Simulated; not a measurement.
Problem. Neutral actinium is in [Rn] 6d1 7s2. Calculated with a radial shooting solver on a logarithmic mesh with Libxc functionals: scalar-relativistic Kohn-Sham, PBEsol, spin-polarised, spherical densities, finite nucleus; Fermi nuclear charge, rms radius of each element as measured or else 0.836 A^(1/3) + 0.57 fm. Open shells are filled with parallel spins first. One electron is removed from 6s, 7s, 6p, 6d in turn, with full relaxation. Which removal costs least, and what does each cost?

Solution. 6d 5.268 eV; 7s 5.814 eV; 6p 23.958 eV; 6s 45.161 eV. The 6d electron leaves first.

Time and hardware: 5 timed runs behind this took 0.25 to 2.8 s of wall time each (median 0.29 s), on one thread (processor not recorded).
